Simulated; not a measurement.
Results of a calculation; reference values are marked as such.
Question: Ionisation of neutral francium, [Rn] 7s1, to Fr+, [Rn], under several functionals. Scalar-relativistic Kohn-Sham, spin-polarised, spherical densities, finite nucleus; open shells are filled with parallel spins first (spin-orbit coupling, left out, can overturn this in heavy ions); a radial shooting solver on a logarithmic mesh with Libxc functionals. Known Delta-SCF values: revPBE 4.072 eV; LDA (Slater exchange, Perdew-Wang correlation) 4.296 eV; exchange-only B88 3.832 eV. What does exchange-only PBE give, and what is its highest occupied eigenvalue?

Answer: 3.912 eV by Delta-SCF; the 7s eigenvalue is -2.092 eV. NIST: 4.073 eV (measured).

Timing: 12 timed runs behind this took 0.3 to 0.35 s of wall time each (median 0.32 s), on one thread (processor not recorded).
